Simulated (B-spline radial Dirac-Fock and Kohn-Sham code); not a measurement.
# X-ray scattering factor of Am¹⁴⁺

System: americium as Am¹⁴⁺, configuration [Xe] 4f14 5d10 6s2 6p1.

Input file task.json (cfg lists n, l and occupation; rrms is the nuclear radius in fm):

```json
{"items": [{
  "Z": 95,
  "q": 14,
  "cfg": [[1, 0, 2], [2, 0, 2], [2, 1, 6], [3, 0, 2], [3, 1, 6], [3, 2, 10], [4, 0, 2], [4, 1, 6], [4, 2, 10], [4, 3, 14], [5, 0, 2], [5, 1, 6], [5, 2, 10], [6, 0, 2], [6, 1, 1]],
  "A": 243,
  "rrms": 5.9048,
  "do": ["scatter"],
  "s": [0.0, 0.09, 0.11, 0.13, 0.15, 0.18, 0.21, 0.25, 0.29, 0.35, 0.41, 0.49, 0.58, 0.68, 0.81, 0.96, 1.13, 1.34, 1.58, 1.87, 2.22, 2.62, 3.1],
  "pz": [0, 0.1, 0.2, 0.3, 0.4, 0.5, 0.6, 0.8, 1.0, 1.2, 1.4, 1.6, 1.8, 2.0, 2.5, 3.0, 4.0, 5.0, 7.0, 10.0, 15.0, 20.0, 30.0, 40.0, 60.0, 100.0],
  "hv_scatter": [1000, 5000, 8047.8, 10000, 50000, 200000, 500000, 1000000]
}]}
```

Run with: `python xray_run.py task.json out`

Method: relativistic Hartree-Fock (Dirac-Fock) wave functions, averaged over the configuration. Computed with a radial atomic solver. f₀ is the Fourier transform of the spherical electron density, S the Waller-Hartree incoherent function, and s = sin θ/λ.

| s (Å⁻¹) | f₀ | S |
| --- | --- | --- |
| 0 | 81.000 | 0.000 |
| 0.09 | 79.789 | 1.155 |
| 0.11 | 79.208 | 1.687 |
| 0.13 | 78.526 | 2.293 |
| 0.15 | 77.749 | 2.962 |
| 0.18 | 76.425 | 4.051 |
| 0.21 | 74.936 | 5.206 |
| 0.25 | 72.748 | 6.789 |
| 0.29 | 70.394 | 8.367 |
| 0.35 | 66.697 | 10.661 |
| 0.41 | 62.968 | 12.857 |
| 0.49 | 58.178 | 15.672 |
| 0.58 | 53.239 | 18.733 |
| 0.68 | 48.406 | 21.995 |
| 0.81 | 43.094 | 25.981 |
| 0.96 | 38.080 | 30.213 |
| 1.13 | 33.441 | 34.449 |
| 1.34 | 28.725 | 38.762 |
| 1.58 | 24.286 | 42.765 |
| 1.87 | 20.106 | 46.905 |
| 2.22 | 16.664 | 51.308 |
| 2.62 | 14.279 | 55.704 |
| 3.1 | 12.395 | 60.023 |

f₀ starts at the number of electrons, 81, and has fallen to half at s ≈ 0.89 Å⁻¹. The sum of ⟨r²⟩ over the electrons is 20.69 bohr².
